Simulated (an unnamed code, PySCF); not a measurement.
Spin gap between two states, R1 and P1; the higher of the two is an excited state, each structure at its B3LYP-D3(BJ)/def2-SVP stationary point, reached from a drawn start (curvature not checked). Both are planar cyclooctatetraene: the singlet R1 has alternating bonds (D4h) and the triplet P1 equal bonds (D8h). The planar singlet is the saddle point for ring inversion, not the tub-shaped minimum, so the gap from the tub would be larger.
R1, C8H8 (SMILES C1=C\C=C/C=C\C=C/1) (charge 0, multiplicity 1):
| atom | x (Å) | y (Å) | z (Å) |
|---|---|---|---|
| C | 1.8440 | -0.0345 | 0.0000 |
| C | 1.2795 | 1.3282 | 0.0000 |
| C | 0.0345 | 1.8440 | 0.0000 |
| C | -1.3282 | 1.2795 | 0.0000 |
| C | -1.8440 | 0.0345 | 0.0000 |
| C | -1.2795 | -1.3282 | 0.0000 |
| C | -0.0345 | -1.8440 | 0.0000 |
| C | 1.3282 | -1.2795 | 0.0000 |
| H | 2.9389 | -0.0115 | 0.0000 |
| H | 2.0700 | 2.0863 | 0.0000 |
| H | 0.0115 | 2.9389 | 0.0000 |
| H | -2.0863 | 2.0700 | 0.0000 |
| H | -2.9389 | 0.0115 | 0.0000 |
| H | -2.0700 | -2.0863 | 0.0000 |
| H | -0.0115 | -2.9389 | 0.0000 |
| H | 2.0863 | -2.0700 | 0.0000 |
P1, C8H8 (SMILES C1=C\C=C/C=C\C=C/1) (charge 0, multiplicity 3):
```xyz
16

C      1.837     0.000     0.000
C      1.299     1.299     0.000
C      0.000     1.837     0.000
C     -1.299     1.299     0.000
C     -1.837     0.000     0.000
C     -1.299    -1.299     0.000
C      0.000    -1.837     0.000
C      1.299    -1.299     0.000
H      2.932     0.000     0.000
H      2.073     2.073     0.000
H      0.000     2.932     0.000
H     -2.073     2.073     0.000
H     -2.932     0.000     0.000
H     -2.073    -2.073     0.000
H      0.000    -2.932     0.000
H      2.073    -2.073     0.000
```

| level | spin gap (kcal/mol) | minus MP2/CBS(cc-pVTZ, cc-pVQZ) + ΔCCSD(T)/cc-pVDZ | cost |
|---|---|---|---|
| HF/cc-pVDZ | 10.38 | -2.75 | - |
| HF/cc-pVTZ | 10.61 | -2.51 | - |
| HF/cc-pVQZ | 10.56 | -2.57 | - |
| SVWN5/def2-TZVPP | 3.66 | -9.47 | ×0.7 |
| PBE/def2-TZVPP | 2.39 | -10.74 | ×1 |
| PBE-D3(BJ)/def2-TZVPP | 2.35 | -10.78 | ×1 |
| PBE-D4/def2-TZVPP | 2.35 | -10.78 | ×1 |
| BLYP/def2-TZVPP | 3.46 | -9.67 | ×1 |
| BLYP-D3(BJ)/def2-TZVPP | 3.37 | -9.76 | ×1 |
| BLYP-D4/def2-TZVPP | 3.36 | -9.77 | ×1 |
| r2SCAN/def2-TZVPP | -0.26 | -13.39 | ×2 |
| r2SCAN-D3(BJ)/def2-TZVPP | -0.27 | -13.40 | ×2 |
| r2SCAN-D4/def2-TZVPP | -0.27 | -13.40 | ×2 |
| B3LYP/def2-TZVPP | 4.62 | -8.51 | ×1 |
| B3LYP-D3(BJ)/def2-TZVPP | 4.55 | -8.58 | ×1 |
| B3LYP-D4/def2-TZVPP | 4.55 | -8.58 | ×1 |
| PBE0/def2-TZVPP | 3.74 | -9.39 | ×1 |
| PBE0-D3(BJ)/def2-TZVPP | 3.71 | -9.42 | ×1 |
| PBE0-D4/def2-TZVPP | 3.71 | -9.42 | ×1 |
| M06-2X/def2-TZVPP | 11.81 | -1.32 | - |
| wB97X-V/def2-TZVPP | 11.58 | -1.54 | ×3 |
| wB97M-V/def2-TZVPP | 11.79 | -1.34 | ×3 |
| MP2/cc-pVDZ | 10.56 | -2.57 | - |
| MP2/cc-pVTZ | 11.08 | -2.05 | ×10 |
| MP2/cc-pVQZ | 11.12 | -2.01 | ×20 |
| MP2/CBS(cc-pVTZ, cc-pVQZ) | 11.18 | -1.95 | ×30 |
| SCS-MP2/cc-pVDZ | 16.47 | 3.34 | - |
| SCS-MP2/cc-pVTZ | 17.20 | 4.08 | - |
| SCS-MP2/cc-pVQZ | 17.36 | 4.23 | - |
| CCSD/cc-pVDZ | 14.82 | 1.69 | - |
| CCSD(T)/cc-pVDZ | 12.51 | -0.62 | ×9 |
| MP2/CBS(cc-pVTZ, cc-pVQZ) + ΔCCSD(T)/cc-pVDZ | 13.13 | 0.00 | ×40 |

 The comparison column counts from a level with limits of its own.

P less R. No zero-point or thermal terms; singlets are restricted closed shells; open shells are unrestricted.

Cores are frozen in the correlated methods. CBS(a, b) extrapolates the correlation energy as X⁻³ and adds the Hartree–Fock energy of set b.

Run with the unnamed code (Gaussian basis) for Hartree–Fock, density functionals and correlated methods; PySCF for M06-2X and the D3/D4 terms. All values are computed, each at the level named.

Costs are rough ratios of core time to PBE/def2-TZVPP (about 40 s over the structures, on one shared machine); a dash marks a level with no comparable run of its own.

The unnamed code is a quantum-chemistry and plane-wave program.
